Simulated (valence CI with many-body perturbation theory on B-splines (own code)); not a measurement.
## Ds⁹⁵⁺: calculated level list

Level of theory: relativistic CI+MBPT: five valence electrons over a frozen Dirac-Fock core [Ne], a basis of 9 s, 9 p, 8 d, 6 f, 3 g, 1 h functions for each j, with the one-electron correlation potential Σ1, the two-electron term Σ2, the three-electron term Σ3, Breit, model QED; selected CI, second order for the rest (own B-spline code, finite nucleus).

No measured spectrum was set against this ion. As an estimate, large intervals hold to a few tenths of a per cent, small ones and those within an open d or f shell to about a per cent. Among the levels kept, up to 620 cm⁻¹ of a level comes from second order outside the variational space, and about a tenth of that is noise between levels of different J, which matters for small intervals.

Levels 1 to 45 of 53, with energies above the lowest level, (3s^2 3p1/2^2 3p3/2) J=3/2. "Leading %" is the weight of the configuration and term that name the level; weights of strongly mixed levels are sums over their largest components and can fall short. In the jj column 3d3/2^4 stands for four electrons in 3d with j = 3/2. Lifetimes count E1, E2, E3, M1 and M2 decay at the calculated energies, and are blank where another channel may lead or the interval is too uncertain; long ones can be off by a factor of two.

| No. | Configuration | Term | J | E (× 10³ cm⁻¹) | Leading % | Lifetime | Second component | Leading jj |
| --- | --- | --- | --- | --- | --- | --- | --- | --- |
| 1 | 3s²3p³ | ²P° | 3/2 | 0.00 | 50 |  | 28 % 3s²3p³ ²D° | 3s^2 3p1/2^2 3p3/2 (100 %) |
| 2 | 3s²3p²3d | ²D | 3/2 | 3118.0 | 44 | 30.8 ps | 32 % 3s²3p²3d ⁴F | 3s^2 3p1/2^2 3d3/2 (100 %) |
| 3 | 3s²3p²3d | ²D | 5/2 | 7350.2 | 37 | 348 fs | 18 % 3s²3p²3d ⁴D | 3s^2 3p1/2^2 3d5/2 (100 %) |
| 4 | 3s²3p³ | ⁴S° | 3/2 | 21511 | 55 | 6.35 ps | 44 % 3s²3p³ ²D° | 3s^2 3p1/2 3p3/2^2 (100 %) |
| 5 | 3s²3p³ | ²D° | 5/2 | 21639 | 100 | 9.56 ps |  | 3s^2 3p1/2 3p3/2^2 (100 %) |
| 6 | 3s²3p³ | ²P° | 1/2 | 21859 | 100 | 9.94 ps |  | 3s^2 3p1/2 3p3/2^2 (100 %) |
| 7 | 3s3p⁴ | ⁴P | 5/2 | 24205 | 62 | 70.3 fs | 30 % 3s3p⁴ ²D | 3s 3p1/2^2 3p3/2^2 (92 %) |
| 8 | 3s²3p²3d | ⁴F | 3/2 | 24461 | 24 | 80.1 fs | 20 % 3s3p⁴ ²P | 3s^2 3p1/2 3p3/2 3d3/2 (63 %) |
| 9 | 3s²3p²3d | ⁴F | 5/2 | 24553 | 47 | 6.86 ps | 41 % 3s²3p²3d ²F | 3s^2 3p1/2 3p3/2 3d3/2 (97 %) |
| 10 | 3s²3p²3d | ⁴D | 1/2 | 24570 | 38 | 71.4 fs | 28 % 3s3p⁴ ²S | 3s^2 3p1/2 3p3/2 3d3/2 (57 %) |
| 11 | 3s²3p²3d | ⁴D | 1/2 | 24641 | 42 | 198 fs | 23 % 3s3p⁴ ²S | 3s^2 3p1/2 3p3/2 3d3/2 (65 %) |
| 12 | 3s²3p²3d | ⁴D | 3/2 | 24656 | 22 | 60.9 fs | 22 % 3s²3p²3d ²D | 3s^2 3p1/2 3p3/2 3d3/2 (75 %) |
| 13 | 3s²3p²3d | ²G | 7/2 | 24694 | 58 | 47.6 ps | 25 % 3s²3p²3d ²F | 3s^2 3p1/2 3p3/2 3d3/2 (100 %) |
| 14 | 3s²3p²3d | ²D | 5/2 | 25174 | 37 | 6.65 fs | 24 % 3s²3p²3d ²F | 3s^2 3p1/2 3p3/2 3d3/2 (95 %) |
| 15 | 3s²3p²3d | ²P | 1/2 | 25385 | 31 | 4.42 fs | 25 % 3s²3p²3d ⁴P | 3s^2 3p1/2 3p3/2 3d3/2 (77 %) |
| 16 | 3s²3p²3d | ²D | 3/2 | 25452 | 22 | 2.94 fs | 21 % 3s3p⁴ ²P | 3s^2 3p1/2 3p3/2 3d3/2 (62 %) |
| 17 | 3s3p³3d | ⁴D° | 5/2 | 27276 | 28 | 1.68 ps | 15 % 3s3p³3d ⁶D° | 3s 3p1/2^2 3p3/2 3d3/2 (97 %) |
| 18 | 3s3p³3d | ⁴D° | 3/2 | 27296 | 29 | 321 fs | 17 % 3s3p³3d ⁶D° | 3s 3p1/2^2 3p3/2 3d3/2 (97 %) |
| 19 | 3s3p³3d | ⁴P° | 1/2 | 27345 | 47 | 1.64 ps | 23 % 3s3p³3d ⁶D° | 3s 3p1/2^2 3p3/2 3d3/2 (99 %) |
| 20 | 3s3p³3d | ²F° | 7/2 | 27430 | 28 | 2.81 ps | 21 % 3s3p³3d ⁴F° | 3s 3p1/2^2 3p3/2 3d3/2 (99 %) |
| 21 | 3s3p³3d | ²D° | 3/2 | 27621 | 19 | 58.4 fs | 11 % 3s3p³3d ⁴D° | 3s 3p1/2^2 3p3/2 3d3/2 (79 %) |
| 22 | 3s²3p3d² | ⁴G° | 5/2 | 27630 | 32 | 113 fs | 24 % 3s²3p3d² ²F° | 3s^2 3p1/2 3d3/2^2 (63 %) |
| 23 | 3s3p³3d | ⁴D° | 1/2 | 27796 | 36 | 23.1 fs | 25 % 3s3p³3d ²P° | 3s 3p1/2^2 3p3/2 3d3/2 (78 %) |
| 24 | 3s3p³3d | ²F° | 5/2 | 28006 | 20 | 5.81 fs | 17 % 3s²3p3d² ⁴G° | 3s 3p1/2^2 3p3/2 3d3/2 (66 %) |
| 25 | 3s²3p3d² | ²P° | 1/2 | 28541 | 39 | 4.62 fs | 27 % 3s²3p3d² ⁴D° | 3s^2 3p1/2 3d3/2^2 (77 %) |
| 26 | 3s²3p²3d | ⁴D | 7/2 | 28606 | 49 | 10.2 ps | 36 % 3s²3p²3d ⁴F | 3s^2 3p1/2 3p3/2 3d5/2 (100 %) |
| 27 | 3s²3p3d² | ²D° | 3/2 | 28634 | 33 | 2.99 fs | 24 % 3s²3p3d² ⁴F° | 3s^2 3p1/2 3d3/2^2 (77 %) |
| 28 | 3s²3p²3d | ²G | 9/2 | 28754 | 66 | 79.4 ps | 34 % 3s²3p²3d ⁴F | 3s^2 3p1/2 3p3/2 3d5/2 (100 %) |
| 29 | 3s²3p²3d | ²P | 3/2 | 28795 | 48 | 418 fs | 22 % 3s²3p²3d ⁴P | 3s^2 3p1/2 3p3/2 3d5/2 (100 %) |
| 30 | 3s²3p²3d | ²F | 5/2 | 28841 | 41 | 479 fs | 24 % 3s²3p²3d ²D | 3s^2 3p1/2 3p3/2 3d5/2 (100 %) |
| 31 | 3s²3p²3d | ⁴P | 5/2 | 29031 | 42 | 179 fs | 38 % 3s²3p²3d ²D | 3s^2 3p1/2 3p3/2 3d5/2 (99 %) |
| 32 | 3s²3p²3d | ²F | 7/2 | 29091 | 70 | 206 fs | 17 % 3s²3p²3d ⁴F | 3s^2 3p1/2 3p3/2 3d5/2 (100 %) |
| 33 | 3s²3p²3d | ²D | 3/2 | 29217 | 59 | 291 fs | 23 % 3s²3p²3d ²P | 3s^2 3p1/2 3p3/2 3d5/2 (100 %) |
| 34 | 3s²3p²3d | ²P | 1/2 | 29242 | 54 | 236 fs | 39 % 3s²3p²3d ²S | 3s^2 3p1/2 3p3/2 3d5/2 (99 %) |
| 35 | 3s3p²3d² | ⁴F | 3/2 | 30490 | 44 | 4.60 ps | 22 % 3s3p²3d² ⁶G | 3s 3p1/2^2 3d3/2^2 (100 %) |
| 36 | 3s3p²3d² | ⁴F | 5/2 | 30633 | 21 | 2.65 ps | 11 % 3s3p²3d² ²F | 3s 3p1/2^2 3d3/2^2 (100 %) |
| 37 | 3s3p²3d² | ⁴P | 1/2 | 30937 | 42 | 3.68 ps | 18 % 3s3p²3d² ²P | 3s 3p1/2^2 3d3/2^2 (99 %) |
| 38 | 3s3p³3d | ⁴F° | 9/2 | 31290 | 52 | 8.88 ps | 24 % 3s3p³3d ⁶D° | 3s 3p1/2^2 3p3/2 3d5/2 (99 %) |
| 39 | 3s3p³3d | ²D° | 5/2 | 31542 | 29 | 79.0 fs | 21 % 3s3p³3d ⁴D° | 3s 3p1/2^2 3p3/2 3d5/2 (97 %) |
| 40 | 3s3p³3d | ⁴D° | 7/2 | 31634 | 33 | 210 fs | 26 % 3s3p³3d ²F° | 3s 3p1/2^2 3p3/2 3d5/2 (94 %) |
| 41 | 3s3p³3d | ²D° | 3/2 | 31701 | 35 | 100 fs | 15 % 3s3p³3d ⁴D° | 3s 3p1/2^2 3p3/2 3d5/2 (93 %) |
| 42 | 3s3p³3d | ²F° | 7/2 | 31789 | 24 | 27.3 fs | 16 % 3s3p³3d ⁴D° | 3s 3p1/2^2 3p3/2 3d5/2 (76 %) |
| 43 | 3s²3p3d² | ⁴F° | 5/2 | 31904 | 26 | 211 fs | 15 % 3s²3p3d² ⁴D° | 3s^2 3p1/2 3d3/2 3d5/2 (75 %) |
| 44 | 3s²3p3d² | ⁴G° | 7/2 | 31920 | 44 | 143 fs | 14 % 3s²3p3d² ²G° | 3s^2 3p1/2 3d3/2 3d5/2 (90 %) |
| 45 | 3s3p³3d | ²P° | 1/2 | 31989 | 32 | 282 fs | 18 % 3s3p³3d ⁴D° | 3s 3p1/2^2 3p3/2 3d5/2 (79 %) |

The ionisation energy to 3s²3p² ³P0 of the next ion comes out as 15463 eV (NIST: 15500 ± 400 eV (theoretical)). All 53 levels together are meant to be complete up to 33289 × 10³ cm⁻¹.

Cost: the calculation behind this took 2.8 min of wall time on one thread of Arm Neoverse V1. The host was shared with other jobs, which can slow a run.
